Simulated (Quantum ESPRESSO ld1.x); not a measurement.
Results of a calculation; reference values are marked as such.
Problem. The aim is neutral cerium in [Xe] 4f1 5d1 6s2. What will ld1.x (Quantum ESPRESSO 7.5) do with this input?

```
 &input
    zed=58.0,
    iswitch=1,
    rel=2,
    lsd=1,
    dft='PBESOL',
    config='[Xe] 4f1 5d1 6s2',
    prefix='ld1',
    max_out_wfc=37,
    file_charge='ld1.rho',
 /
```

Solution. Refused. The program stops in ld1_readin with "local spin density and spin-orbit not allowed": spin polarisation goes with rel = 0 or 1 alone.

Output (excerpt):

```
     Program LD1 v.7.5 starts

 %%%%%%%%%%%%%%%%%%%%%%%%%%%%%%%%%%%%%%%%%%%%%%%%%%%%%%%%%%%%%%%%%%%%%%%%%%%%%%
     Error in routine ld1_readin (1):
     local spin density and spin-orbit not allowed
 %%%%%%%%%%%%%%%%%%%%%%%%%%%%%%%%%%%%%%%%%%%%%%%%%%%%%%%%%%%%%%%%%%%%%%%%%%%%%%

     stopping ...
```

Run on one thread of a shared host, so times are rough (Intel(R) Xeon(R) Processor @ 2.60GHz): 0.47 s of CPU time, 0.49 s wall.
